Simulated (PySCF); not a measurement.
Au(CO)I, CAuIO (singlet state).
Structure used (PBE0-D3(BJ)/def2-SVP), in Å, numbered top down from 1:
```xyz
4
CAuIO angstrom
Au     0.029   -0.017   -0.616
C     -0.015   -0.026    1.310
O     -0.031   -0.034    2.441
I      0.101   -0.013   -3.166
```

The closed-shell ground state was solved at several levels (PySCF, density fitting, gas phase). Atoms past krypton carry effective core potentials; spin–orbit coupling is left out.

```tsv
level	basis functions	HOMO (eV)	LUMO (eV)	gap (eV)	dipole (D)
PBE0/pcSseg-1 (def2-TZVP on Au, def2-TZVP on I)	124	-7.17	-2.46	4.71	3.70
B3LYP/pcSseg-1 (def2-TZVP on Au, def2-TZVP on I)	124	-6.96	-2.68	4.28	3.50
```

(1) What might CAM-B3LYP/def2-SVPD (113 basis functions) give for the same quantities?

(2) Over all these levels, which gives the widest orbital gap and which the narrowest?

(3) How far do the dipole and the HOMO energy spread over the levels?

Results:

(1) HOMO -8.33 eV, LUMO -1.47 eV, gap 6.86 eV, dipole 3.99 D.

(2) CAM-B3LYP/def2-SVPD (range-separated hybrid) has the widest, 6.86 eV, and B3LYP/pcSseg-1 (def2-TZVP on Au, def2-TZVP on I) (global hybrid, 20 % exact exchange) the narrowest, 4.28 eV. Functional and basis both differ between the two, so the spread mixes both effects.

(3) The dipole runs from 3.50 to 3.99 D (mean 3.73 D) and the HOMO from -8.33 to -6.96 eV.

Time and hardware: 3 timed runs behind this (inputs of 4 atoms) needed 5.7 to 17 s of wall time each, on one thread of Intel Xeon 6975P-C. Of these: TDDFT CAM-B3LYP/def2-SVPD, 17 s. The hosts were shared with other jobs.
